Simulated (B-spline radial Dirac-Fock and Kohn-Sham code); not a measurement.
## Dipole and non-dipole photoemission parameters of Rf 4d3/2

System: atomic rutherfordium in the configuration 1s2 2s2 2p6 3s2 3p6 3d10 4s2 4p6 4d10 4f14 5s2 5p6 5d10 5f14 6s2 6p6 6d2 7s2 (predicted ground configuration); threshold 1232.7 eV (orbital energy of the model). Level of theory: Dirac-Hartree-Slater photoionisation with a Latter tail; cross sections with all multipoles, angular parameters from the dipole term and its interference with E2; a B-spline atomic structure program.

Input file task.json (cfg lists n, l and occupation; rrms is the nuclear radius in fm):

```json
{"items": [{
  "Z": 104,
  "q": 0,
  "cfg": [[1, 0, 2], [2, 0, 2], [2, 1, 6], [3, 0, 2], [3, 1, 6], [3, 2, 10], [4, 0, 2], [4, 1, 6], [4, 2, 10], [4, 3, 14], [5, 0, 2], [5, 1, 6], [5, 2, 10], [5, 3, 14], [6, 0, 2], [6, 1, 6], [6, 2, 2], [7, 0, 2]],
  "A": 267,
  "rrms": 5.9532,
  "do": "xps",
  "hv": [56.2, 60, 60.8, 105.0, 143.0, 151.0, 201.0, 220.0, 332.0, 372.0, 519.0, 600, 800, 1040.0, 1220.0, 1253.6, 1560.0, 1800.0, 2000, 2984.4, 3150.0, 3220.0, 3290.0, 4440.0, 5000.0, 5580.0, 6350.0, 7660.0, 8047.8, 12000]
}]}
```

Command: `python xray2_run.py task.json out`

```
hν (eV)  σ (kb)       β       γ      δ
 1253.6     132   1.400  -0.014  0.005
   1560     165  -0.107  -0.033  0.242
   1800       ?       ?       ?      ?
   2000     128   0.414   0.194  0.094
 2984.4    69.7   0.941   0.005  0.011
   3150    63.3   0.990  -0.022  0.011
   3220    60.8   1.009  -0.031  0.011
   3290    58.4   1.027  -0.040  0.011
   4440    32.0   1.224  -0.066  0.030
   5000    24.7   1.280  -0.026  0.041
   5580    19.3   1.324   0.036  0.052
   6350    14.2   1.365   0.139  0.065
   7660    8.93   1.407   0.344  0.084
 8047.8    7.87   1.415   0.407  0.089
  12000    2.67   1.439   1.042  0.130
```

Task: Give the values at 1800 eV.

Result: σ = 145 kb, β = 0.210, γ = 0.152, δ = 0.154.

Values without a named source are computed, but for edge energies of neutral atoms, which are taken from tables.
